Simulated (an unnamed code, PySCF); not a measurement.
**Sm(CN)2 in two programs**

Sm(CN)2 (singlet in the valence; each metal's 4f electrons, 6 of them, lie in its core potential, out of spins and levels), relaxed with PySCF 2.14.0, RKS TPSS, Sm lcecp-0-SVP with ECP52, C def2-SVP, N def2-SVP; non-relativistic Hamiltonian with scalar-relativistic core potentials where named; density fitting; no spin-orbit coupling:

```xyz
5

Sm    0.8818    0.0782    0.0000
C    -0.1871   -0.0166    2.3039
N    -0.4653   -0.0413    3.4491
C    -0.1871   -0.0166   -2.3039
N    -0.4653   -0.0413   -3.4491
```

There the HOMO–LUMO gap is 3.73 eV. The 4f levels lie in the core potential and are missing.

The same geometry by the unnamed code (PBE, PAW with the 4f shell of lanthanides and the 5f shell of actinides in the valence, a periodic box with 9 Å of vacuum; gaps over both spins; site moments in spheres, but by Gaussian weights under spin-orbit coupling, so that the two can't be compared; unpaired electrons at the start: 6, along z under spin-orbit coupling; the open shells may stand above their lowest state):

```json
{"spin-orbit coupling": "without", "U on f (eV)": "5", "gap (eV)": "2.93", "spin moment on Sm1 (μB)": "5.77", "orbital moment of its f shell (μB)": "–", "largest force component (eV/Å)": "0.69"}
```

(1) What does the run without spin-orbit coupling and with U = 0 eV give?

Semilocal functionals tend to give orbital moments well under those of Hund's rules.

Without U the plane-wave gap ends on 4f levels, which the Gaussian run lacks; U moves filled and empty 4f levels apart, though the lowest empty ones can remain 4f.

The spin-orbit runs use fully relativistic datasets of their own, so changes of a few hundredths of an eV needn't come from the coupling.

No frequency check is given that shows the relaxed geometry to be a minimum. An lcecp potential fixes the number of 4f electrons, so in runs with it no electron can move into or out of that shell.

Answers

(1) gap (eV): 0.14, spin moment on Sm1 (μB): 5.76, largest force component (eV/Å): 0.66. It took 70 s on 2 threads of Arm Neoverse V1 (shared host), peak memory 1.1 GiB.
